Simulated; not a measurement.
```yaml
crystal:
  periodic: [false, false, false]
  atoms:
    - {symbol: C, position_ang: [-4.142862, -3.104603, -0.081942]}
    - {symbol: C, position_ang: [-2.528634, -0.228974, 0.364931]}
    - {symbol: N, position_ang: [0.424353, -0.202518, -0.827666]}
    - {symbol: Al, position_ang: [2.436326, -3.152700, -2.431395]}
    - {symbol: C, position_ang: [1.799026, 2.681599, -0.654187]}
    - {symbol: C, position_ang: [2.597105, 3.661250, 2.446091]}
    - {symbol: H, position_ang: [-6.364541, -2.947082, 0.818646]}
    - {symbol: H, position_ang: [-3.028929, -4.928672, 1.018255]}
    - {symbol: H, position_ang: [-4.325238, -3.658520, -2.415714]}
    - {symbol: H, position_ang: [-2.492203, 0.270787, 2.730130]}
    - {symbol: H, position_ang: [-3.800367, 1.559520, -0.663404]}
    - {symbol: H, position_ang: [1.164115, -6.384969, -2.646327]}
    - {symbol: H, position_ang: [5.601837, -2.282977, -3.609132]}
    - {symbol: H, position_ang: [0.331527, 4.327463, -1.655062]}
    - {symbol: H, position_ang: [3.800933, 2.655291, -1.992543]}
    - {symbol: H, position_ang: [3.679574, 5.807741, 2.390512]}
    - {symbol: H, position_ang: [0.662740, 3.864151, 3.855449]}
    - {symbol: H, position_ang: [4.102302, 2.088077, 3.467097]}
basis:
  gaussian: {orbitals: def2-TZVP}
hamiltonian: {xc: {name: r2SCAN50}, dispersion: d4, pseudopotentials: {relativity: none}}
```

```sh
$ dft run in.yaml --threads 4 --pin off --events-out ev --progress --plain --max-ram 11315MiB
```

Output, abridged:

```
Functional definition: r2SCAN50
1873 factors; their error is unknown
mean field evaluation 1: about -12286.4589 eV, gradient 1.0e2 eV
mean field evaluation 2: about -11953.5708 eV, gradient 1.3e2 eV
mean field evaluation 4: about -12051.8943 eV, gradient 1.9e2 eV
mean field evaluation 8: about -12332.4420 eV, gradient 4.3e1 eV
mean field evaluation 16: about -12342.3553 eV, gradient 3.2e0 eV
mean field evaluation 32: about -12342.8655 eV, gradient 2.4e-5 eV
mean field -12342.86546852 eV, -453.5919396735 hartree, gradient 1.0e-5 eV, S^2 0.000000; 6 other end points of the search recorded, 0 dependent functions left out
reference -12342.86548903 eV, -453.5919404273 hartree; 28, 28 occupied and 236, 236 virtual orbitals, 1873 factors
Total energy: -12342.95886414 eV, -453.5953718991 hartree
```

Question: Something in this input is off. What?

Answer: The geometry is stretched to more than twice its size. The calculation finished and met its thresholds. The result belongs to that input, not to the molecule as meant.
